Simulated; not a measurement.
## Nudged elastic band run: C₂H₇GaN₂

Input file:

```yaml
crystal:
  periodic: [false, false, false]
  atoms:
    - { symbol: "N", position_ang: [-1.246663, 1.632916, 1.652074] }
    - { symbol: C, position_ang: [-0.118734, 1.094666, 1.481692] }
    - { symbol: C, position_ang: [0.189949, -0.25569, 0.935251] }
    - { symbol: Ga, position_ang: [0.825791, -0.157652, -0.94946] }
    - { symbol: "N", position_ang: [-0.037421, -1.179614, -2.165528] }
    - { symbol: H, position_ang: [-1.993718, 0.992431, 1.388054] }
    - { symbol: H, position_ang: [0.757432, 1.702731, 1.740163] }
    - { symbol: H, position_ang: [-0.684132, -0.912674, 0.983171] }
    - { symbol: H, position_ang: [1.000657, -0.716653, 1.51075] }
    - { symbol: H, position_ang: [2.010156, 0.728338, -1.437907] }
    - { symbol: H, position_ang: [0.190486, -1.202551, -3.145097] }
    - { symbol: H, position_ang: [-0.816805, -1.781449, -1.959362] }
basis:
  gaussian: { orbitals: def2-SVP }
hamiltonian:
  xc: { name: BHLYP }
neb:
  order_check: false
  images: 9
  f_tol: 0.05
  max_iterations: 33
  initial_path: idpp
  final_atoms:
    - { symbol: "N", position_ang: [-0.50769868, 1.90611154, 1.88515136] }
    - { symbol: C, position_ang: [-0.81946657, 0.86678105, 1.24222766] }
    - { symbol: C, position_ang: [0.0262945, -0.31750872, 0.92407541] }
    - { symbol: Ga, position_ang: [0.78984443, -0.16814638, -0.9115482] }
    - { symbol: "N", position_ang: [0.05754518, -1.1791492, -2.21860847] }
    - { symbol: H, position_ang: [0.45098346, 1.84668042, 2.22435873] }
    - { symbol: H, position_ang: [-1.83725695, 0.83285494, 0.83265707] }
    - { symbol: H, position_ang: [-0.56514469, -1.23647049, 0.97047308] }
    - { symbol: H, position_ang: [0.85971307, -0.39895572, 1.62954663] }
    - { symbol: H, position_ang: [1.9778987, 0.77021904, -1.2772342] }
    - { symbol: H, position_ang: [0.35369846, -1.16074069, -3.17982773] }
    - { symbol: H, position_ang: [-0.7094129, -1.81687678, -2.08747033] }
```

Command:

```bash
$ dft run input.yaml --threads 2 --pin off --max-ram 3072MiB --backend cpu --events-out ev --progress --plain --runs-dir out
```

Output, in part (warnings, iteration lines, the closing report on the highest movable image, with atoms numbered from 0):

```
NEB end point (image 0): max|allowed force component| = 1.417e-2 eV/Å (the criterion of neb.relax_end_points is 1.000e-2)
NEB end point (image 10): max|allowed force component| = 8.582e-3 eV/Å (the criterion of neb.relax_end_points is 1.000e-2)
NEB iter   1: max|band force component| = 2.101e0 eV/Å  barrier→ = 0.4400 eV  barrier← = 0.4357 eV  Δτ_max = 0.2000 Å  (320 SCF iters)
NEB iter   2: max|band force component| = 1.159e0 eV/Å  barrier→ = 0.3431 eV  barrier← = 0.3388 eV  Δτ_max = 0.1280 Å  (291 SCF iters)
NEB iter   3: max|band force component| = 7.042e-1 eV/Å  barrier→ = 0.2293 eV  barrier← = 0.2250 eV  Δτ_max = 0.0406 Å  (295 SCF iters)
NEB iter   4: max|band force component| = 1.891e-1 eV/Å  barrier→ = 0.2096 eV  barrier← = 0.2053 eV  CI = image 5  Δτ_max = 0.0682 Å  (294 SCF iters)
NEB iter   5: max|band force component| = 1.305e-1 eV/Å  barrier→ = 0.2060 eV  barrier← = 0.2017 eV  CI = image 5  Δτ_max = 0.0532 Å  (290 SCF iters)
NEB iter   6: max|band force component| = 1.265e-1 eV/Å  barrier→ = 0.2047 eV  barrier← = 0.2004 eV  CI = image 5  Δτ_max = 0.1219 Å  (288 SCF iters)
NEB iter   7: max|band force component| = 4.926e-2 eV/Å  barrier→ = 0.2026 eV  barrier← = 0.1983 eV  CI = image 5  Δτ_max = 0.0867 Å  (289 SCF iters)
NEB iter   8: max|band force component| = 1.338e-1 eV/Å  barrier→ = 0.2003 eV  barrier← = 0.1960 eV  CI = image 5  Δτ_max = 0.0434 Å  (34 SCF iters)
NEB iter   9: max|band force component| = 6.402e-2 eV/Å  barrier→ = 0.1990 eV  barrier← = 0.1947 eV  CI = image 5  Δτ_max = 0.0869 Å  (297 SCF iters)
NEB iter  10: max|band force component| = 1.618e-1 eV/Å  barrier→ = 0.1968 eV  barrier← = 0.1925 eV  CI = image 5  Δτ_max = 0.0434 Å  (305 SCF iters)
NEB iter  11: max|band force component| = 1.420e-1 eV/Å  barrier→ = 0.1956 eV  barrier← = 0.1913 eV  CI = image 5  Δτ_max = 0.0434 Å  (305 SCF iters)
NEB iter  12: max|band force component| = 8.164e-2 eV/Å  barrier→ = 0.1947 eV  barrier← = 0.1904 eV  CI = image 5  Δτ_max = 0.0434 Å  (301 SCF iters)
NEB iter  13: max|band force component| = 5.363e-2 eV/Å  barrier→ = 0.1937 eV  barrier← = 0.1894 eV  CI = image 5  Δτ_max = 0.0434 Å  (297 SCF iters)
NEB iter  14: max|band force component| = 3.597e-2 eV/Å  barrier→ = 0.1929 eV  barrier← = 0.1886 eV  CI = image 5  Δτ_max = 0.0433 Å  (293 SCF iters)
NEB iter  15: max|band force component| = 7.754e-2 eV/Å  barrier→ = 0.1921 eV  barrier← = 0.1878 eV  CI = image 5  Δτ_max = 0.0867 Å  (35 SCF iters)
NEB iter  16: max|band force component| = 6.494e-2 eV/Å  barrier→ = 0.1915 eV  barrier← = 0.1872 eV  CI = image 5  Δτ_max = 0.0867 Å  (298 SCF iters)
NEB iter  17: max|band force component| = 6.583e-2 eV/Å  barrier→ = 0.1909 eV  barrier← = 0.1867 eV  CI = image 5  Δτ_max = 0.0433 Å  (297 SCF iters)
NEB iter  18: max|band force component| = 6.967e-2 eV/Å  barrier→ = 0.1905 eV  barrier← = 0.1862 eV  CI = image 5  Δτ_max = 0.0217 Å  (292 SCF iters)
NEB iter  19: max|band force component| = 4.109e-2 eV/Å  barrier→ = 0.1902 eV  barrier← = 0.1859 eV  CI = image 5  Δτ_max = 0.0000 Å  (561 SCF iters)
Total energy: -57531.25110577 eV, -2114.2344820543 hartree
Atom 0 at    -0.950222     1.262490     2.562890 Å, force    -0.000916    -0.002276     0.000782 eV/Å
Atom 1 at    -0.306343     1.106904     1.492853 Å, force     0.000408    -0.001524     0.013527 eV/Å
Atom 2 at    -0.303679    -0.118783     0.611197 Å, force     0.008828     0.003909    -0.005063 eV/Å
Atom 3 at     0.880883    -0.075230    -0.975959 Å, force    -0.005784    -0.001175     0.001150 eV/Å
Atom 4 at     0.455940    -1.143007    -2.373391 Å, force     0.003725    -0.001003    -0.001337 eV/Å
Atom 5 at    -1.493322     0.427491     2.779169 Å, force    -0.001491    -0.000187    -0.002499 eV/Å
Atom 6 at     0.312476     1.956334     1.179234 Å, force     0.001638    -0.004793    -0.009653 eV/Å
Atom 7 at    -1.328138    -0.331621     0.282209 Å, force    -0.002470     0.003203     0.000579 eV/Å
Atom 8 at    -0.008665    -0.987441     1.215320 Å, force    -0.003320     0.000905    -0.000677 eV/Å
Atom 9 at     2.164148     0.802128    -1.107995 Å, force    -0.001775     0.001539    -0.002151 eV/Å
Atom 10 at     1.004012    -1.211212    -3.214136 Å, force     0.001221     0.000728     0.000907 eV/Å
Atom 11 at    -0.350090    -1.743254    -2.417590 Å, force    -0.000063     0.000673     0.004436 eV/Å
Dipole moment:    -0.044902    -0.535503    -0.478227 e Å
```

The run converged. The band force fell under the threshold earlier too, but the program's further tests of the path sent the band on. A vibrational analysis at the climbing image gives one clearly imaginary mode, 150i cm⁻¹: a first-order saddle point.

Final band (atoms are numbered from 1 in the order of the input):

```tsv
image	path coordinate (Å)	energy (kcal/mol)	dihedral N1–C2–C3–H8 (°)
0	0.00	0.0	-19
1	0.60	0.1	-12
2	1.21	0.8	2
3	1.81	2.2	18
4	2.41	3.7	37
5	3.01	4.4	58
6	3.88	3.1	89
7	4.75	1.2	116
8	5.62	0.4	135
9	6.49	0.2	142
10	7.36	0.1	143
```

Time of the run: 8.8 min on 2 threads of Arm Neoverse V2 (shared host), peak memory 0.34 GiB.
